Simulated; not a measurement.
Ionisation of the nobelium ion No+, [Rn] 5f14 7s1, to [Rn] 5f14 as the strength of local exchange is varied. Calculated with a radial shooting solver on a logarithmic mesh with Libxc functionals: scalar-relativistic Kohn-Sham, Slater X-alpha exchange (alpha = 2/3 is LDA exchange), no correlation, spin-polarised, spherical densities, point nucleus; open shells are filled with parallel spins first (spin-orbit coupling, left out, can overturn this in heavy ions).

alpha  E(No+) (hartree)  exchange (hartree)  IE (eV)  -e of the level emptied (eV)  <r> of it (bohr)
0.577       -36489.7806           -469.4416   12.020                    9.105 (7s)             3.499
0.667       -36563.8402           -543.8520   12.598                    9.709 (7s)             3.427
0.681       -36575.3751           -555.4555   12.689                    9.805 (7s)             3.416
0.713       -36601.7553           -582.0065   12.899                   10.026 (7s)             3.391
0.865       -36727.3403           -708.6703   13.924                   11.112 (7s)             3.279

NIST Atomic Spectra Database: 12.93 +/- 0.04 eV (theoretical). The Delta-SCF value meets it near alpha = 0.72.

Cost: 10 timed runs behind this took 0.49 to 0.51 s of wall time each (median 0.5 s), on one thread (processor not recorded).
